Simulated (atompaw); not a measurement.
## An all-electron radial function and its pseudo partner (thorium (Th))

Columns: radius, all-electron u(r) and pseudo u(r) of the 6s shell (level -45.96 eV) of thorium in the configuration [Xe] 4f14 5d10 5f0 6s2 6p6 6d2 7s2 7p0; PBEsol, scalar-relativistic, PAW (atompaw) scheme, atompaw 4.2.0.5.

| r (bohr) | all-electron | pseudo |
| --- | --- | --- |
| 0.115 | -0.2668 | 0.1405 |
| 0.231 | 0.3366 | 0.2788 |
| 0.346 | 0.1242 | 0.4091 |
| 0.462 | -0.3863 | 0.5307 |
| 0.577 | -0.5473 | 0.6386 |
| 0.692 | -0.3657 | 0.7317 |
| 0.808 | -0.0195 | 0.8087 |
| 0.923 | 0.3363 | 0.8669 |
| 1.038 | 0.6267 | 0.9065 |
| 1.154 | 0.8277 | 0.9274 |
| 1.269 | 0.9400 | 0.9298 |
| 1.385 | 0.9811 | 0.9149 |
| 1.500 | 0.9689 | 0.8846 |
| 1.615 | 0.9208 | 0.8408 |
| 1.731 | 0.8501 | 0.7856 |
| 1.846 | 0.7686 | 0.7226 |
| 1.962 | 0.6826 | 0.6536 |
| 2.077 | 0.5987 | 0.5827 |
| 2.192 | 0.5195 | 0.5121 |
| 2.308 | 0.4462 | 0.4436 |
| 2.423 | 0.3809 | 0.3803 |
| 2.538 | 0.3233 | 0.3232 |
| 2.654 | 0.2725 | 0.2725 |
| 2.769 | 0.2291 | 0.2291 |
| 2.885 | 0.1916 | 0.1916 |
| 3.000 | 0.1600 | 0.1600 |

Question: How many radial nodes do the two functions have?

Answer: The all-electron 6s function has n − l − 1 = 5 (the table is too coarse to show those close to the nucleus); the pseudo-wave has 0, since the states of the same l below it are removed with the core.

Question: At about which radius was the pseudo-wave matched?

Answer: 2.65 bohr, where the columns begin to agree (steps of 0.12 bohr).

Question: Is the pseudo-wave norm-conserving?

Answer: No, it belongs to a PAW set: the norm inside the radius is not constrained, and the difference is carried by the augmentation charge.

Timing: the atompaw run behind this took 18 s of wall time on one thread (processor not recorded).
